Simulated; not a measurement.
Start from `C/C(F)=[CH]/[GeH3]` and change one atom or group to get `C=C(C)F`.

PBE0-D4/def2-TZVP geometries, multiplicity 1.

Scalar relativity is left out up to krypton.

```json
{"property": "HOMO–LUMO gap (ωB97M-V/def2-TZVPP) / eV", "`C/C(F)=[CH]/[GeH3]`": "11.57"}
{"property": "size of the dipole moment (B3LYP/def2-TZVPP) / D", "`C/C(F)=[CH]/[GeH3]`": "1.94"}
{"property": "HOMO–LUMO gap (B3LYP/def2-TZVPP) / eV", "`C/C(F)=[CH]/[GeH3]`": "6.86"}
{"property": "LUMO energy (PBE0/def2-TZVPP) / eV", "`C/C(F)=[CH]/[GeH3]`": "-0.08"}
{"property": "HOMO energy (PBE0/def2-TZVPP) / eV", "`C/C(F)=[CH]/[GeH3]`": "-7.38"}
{"property": "HOMO energy (ωB97M-V/def2-TZVPP) / eV", "`C/C(F)=[CH]/[GeH3]`": "-9.60"}
```

**Question.** What does the change do to each property? (An estimate is asked.)

**Answer.** Computed: 
```csv
property,`C=C(C)F`,shift
HOMO–LUMO gap (ωB97M-V/def2-TZVPP) / eV,12.24,0.67
size of the dipole moment (B3LYP/def2-TZVPP) / D,1.56,-0.38
HOMO–LUMO gap (B3LYP/def2-TZVPP) / eV,7.35,0.49
LUMO energy (PBE0/def2-TZVPP) / eV,0.51,0.59
HOMO energy (PBE0/def2-TZVPP) / eV,-7.33,0.05
HOMO energy (ωB97M-V/def2-TZVPP) / eV,-9.60,0.00
```

With PBE0 the HOMO rises by 0.05 eV and the LUMO rises by 0.59 eV, so the gap widens by about 0.54 eV. PBE moves the HOMO by 0.09 eV and ωB97M-V by 0.00 eV. The zero-point energy changes by -35.7 kJ/mol with -9 modes. Dipoles are sizes alone; their direction can turn.

B3LYP here is the variant with VWN-RPA as its local correlation; programs differ in this.

Positive LUMOs are unbound, so they and the gaps depend on the basis.

Wall times of runs on species here (9 to 12 atoms): PBE0-D4/def2-TZVPP single point (2 runs), 1.4 to 3.9 s each; B97M-V/def2-TZVPP single point (2 runs), 4.1 to 12 s each; wB97M-V/def2-TZVPP single point (2 runs), 5.5 to 15 s each; PBE0-D4/def2-TZVP relaxation (2 runs), 11 s to 2.2 min each; PBE0-D4/def2-TZVP vibrational analysis (2 runs), 53 s to 3.8 min each. They ran on 4 threads of Arm Neoverse V1. The hosts were shared with other jobs. The program was a development build.
